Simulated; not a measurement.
Spin polarisation of the 4f12 shell in Er+. Start: [Xe] 4f(up 6, down 6) 6s(up 0.5, down 0.5); electrons of 4f are moved from spin down to spin up, other shells keep equal spins. Method: scalar-relativistic Kohn-Sham, PBE, spin-polarised, spherical densities, finite nucleus; Fermi nuclear charge, rms radius of each element as measured or else 0.836 A^(1/3) + 0.57 fm; computed with a radial shooting solver on a logarithmic mesh with Libxc functionals. Estimate the energy gained and the exchange splitting at a moment of 2 Bohr magnetons.

Answer. At moment 2 the spin-polarisation energy is -0.755 eV and the 4f exchange splitting 1.508 eV, that is 0.754 eV per Bohr magneton; E = -I m^2/4 would give I = 0.755 eV.

Cost: two timed runs behind this needed 0.3 s of wall time each, on one thread (processor not recorded).
